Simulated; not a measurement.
# Two structures, one formula

Two isomers of C₂H₄ClSi (charge +1), singlet, relaxed at PBE0-D4/def2-TZVP (vibrations not checked).

A:

| atom | x (Å) | y (Å) | z (Å) |
| --- | --- | --- | --- |
| C1 | -0.1611 | 1.3006 | -0.2757 |
| C2 | -0.4146 | -0.0138 | -0.4420 |
| Si3 | 0.4858 | -1.1566 | 0.6109 |
| Cl4 | -1.5282 | -0.6258 | -1.5824 |
| H5 | -0.6617 | 2.0599 | -0.8704 |
| H6 | 0.5571 | 1.6415 | 0.4640 |
| H7 | 1.4391 | -0.5949 | 1.5837 |
| H8 | 0.2837 | -2.6109 | 0.5120 |

B:

```
atom    x (Å)    y (Å)    z (Å)
  C1   2.1357  -0.0457   0.2061
  C2   0.9665  -0.2537  -0.0083
 Si3  -0.7266  -0.6470  -0.3361
 Cl4  -1.7916   1.3962  -0.1088
  H5   3.1744   0.1354   0.3938
  H6  -1.3531   1.7219   1.0671
  H7  -1.4453  -1.4018   0.6993
  H8  -1.1311  -0.8406  -1.7356
```

Program: an electronic-structure code. Basis: def2-TZVPP. Cores are frozen in the correlated methods. B3LYP uses VWN-RPA correlation.

Q: Which structure is lower at CCSD(T), and by how much? (Judge from chemistry; the value comes from the calculation.)

A: By the calculation: B, by 5.9 kJ/mol (electronic energy, against the other). By their contacts, A is C₂H₄ClSi ([CH2][C]([SiH2])[Cl]), total charge +1 and B is C₂H₄ClSi ([CH][C][SiH2][ClH]), total charge +1.

Q: Do the other methods give the same order? (Judge from chemistry; the calculation decides.)

A: By the calculation: Not all: PBE-D4, r2SCAN-D4, PBE0-D4, B3LYP-D4, wB97M-V, HF give the other order.

| method | E(B) − E(A) (kJ/mol) |
| --- | --- |
| PBE-D4 | 19.5 |
| r2SCAN-D4 | 8.5 |
| PBE0-D4 | 20.5 |
| B3LYP-D4 | 12.1 |
| wB97M-V | 3.2 |
| HF | 5.8 |
| MP2 | -13.0 |
| CCSD | -5.3 |
| CCSD(T) | -5.9 |

The T1 diagnostic stays at or below 0.014.

Labels in which every atom is bracketed show which atoms are joined, not bond orders.

Wall time of the runs with 8 atoms in the input: PBE-D4/def2-TZVPP (2 runs), 1.8 to 3.3 s each; B3LYP-D4/def2-TZVPP (2 runs), 2.7 to 4.7 s each; PBE0-D4/def2-TZVPP (2 runs), 3.1 to 4.8 s each; r2SCAN-D4/def2-TZVPP (2 runs), 3.3 to 6.5 s each; wB97M-V/def2-TZVPP (2 runs), 6.5 to 13 s each; CCSD(T)/def2-TZVPP (2 runs), 39 to 68 s each. They ran on 2 threads of Intel Xeon Platinum 8259CL or Intel Xeon Platinum 8488C. The times give a sense of scale, and aren't a controlled comparison. The hosts were shared with other jobs. The program was a development build.
